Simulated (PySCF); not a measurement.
The aim was a calculation of C₂H₆N, doublet, geometry from GFN2-xTB with MP2/6-31G run with PySCF.

The PySCF input:
```python
from pyscf import gto, scf, mp

mol = gto.Mole()
mol.atom = '''
    C     1.18853712   -0.42423795   -0.00475233
    C     0.11863727    0.59050040   -0.00356732
    N    -1.21229979   -0.05001142    0.00719856
    H     1.48344962   -0.89295660    0.91586697
    H     1.45611355   -0.91757714   -0.92112399
    H     0.15672993    1.21860401   -0.89696538
    H     0.16753083    1.22769330    0.88264099
    H    -1.30480657   -0.63928977    0.82914715
    H    -1.31596525   -0.64396854   -0.81003784
'''
mol.basis = '6-31g'
mol.spin = 1
mol.verbose = 4
mol.build()

mf = scf.UHF(mol)
mf.max_cycle = 2
mf.kernel()

pt = mp.MP2(mf)
pt.kernel()
print('E(MP2) = %.10f' % pt.e_tot)
mf.analyze()
```

The log (banner, timings and long lists left out):

```
pop of  0 C 3px       0.00851 | 0.00221
pop of  0 C 3py       0.00597 | 0.00215
pop of  0 C 3pz       0.00162 | 0.00182
pop of  1 C 1s        0.99999 | 0.99999
pop of  1 C 2s        0.50313 | 0.50813
pop of  1 C 3s        0.00138 | 0.00129
pop of  1 C 2px       0.44238 | 0.46344
pop of  1 C 2py       0.51489 | 0.52929
pop of  1 C 2pz       0.57061 | 0.57118
pop of  1 C 3px       0.00542 | 0.00345
pop of  1 C 3py       0.00235 | 0.00232
pop of  1 C 3pz       0.00126 | 0.00122
pop of  2 N 1s        0.99999 | 0.99999
pop of  2 N 2s        0.68897 | 0.68671
pop of  2 N 3s        0.00159 | 0.00163
pop of  2 N 2px       0.75258 | 0.64332
pop of  2 N 2py       0.73316 | 0.72813
pop of  2 N 2pz       0.60457 | 0.60221
pop of  2 N 3px       0.00742 | 0.00716
pop of  2 N 3py       0.00529 | 0.00635
pop of  2 N 3pz       0.00060 | 0.00060
pop of  3 H 1s        0.43166 | 0.44778
pop of  3 H 2s        0.00406 | 0.00413
pop of  4 H 1s        0.43183 | 0.44795
pop of  4 H 2s        0.00406 | 0.00412
pop of  5 H 1s        0.43934 | 0.43427
pop of  5 H 2s        0.00408 | 0.00406
pop of  6 H 1s        0.43897 | 0.43464
pop of  6 H 2s        0.00408 | 0.00406
pop of  7 H 1s        0.39182 | 0.39448
pop of  7 H 2s        0.00645 | 0.00576
pop of  8 H 1s        0.39181 | 0.39451
pop of  8 H 2s        0.00643 | 0.00576
In total            13.00000 | 12.00000
 ** Mulliken atomic charges   ( Nelec_alpha | Nelec_beta ) **
charge of  0C =     -0.27187  (     3.60982      2.66205 )
charge of  1C =     -0.12173  (     3.04142      3.08032 )
charge of  2N =     -0.47027  (     3.79417      3.67610 )
charge of  3H =      0.11236  (     0.43573      0.45191 )
charge of  4H =      0.11204  (     0.43589      0.45207 )
charge of  5H =      0.11825  (     0.44343      0.43832 )
charge of  6H =      0.11824  (     0.44306      0.43871 )
charge of  7H =      0.20149  (     0.39826      0.40025 )
charge of  8H =      0.20149  (     0.39824      0.40028 )
Dipole moment(X, Y, Z, Debye):  0.80248, -1.42524,  0.00242
```

Q: Why isn't this the intended calculation, and what should change?

A: The correlated step ran on an unconverged SCF. The run doesn't converge: `SCF not converged.`. Mend: converge the SCF first.
```diff
 mf = scf.UHF(mol)
-mf.max_cycle = 2
 mf.kernel()
```
The mended run converges to -133.83278 Eh.
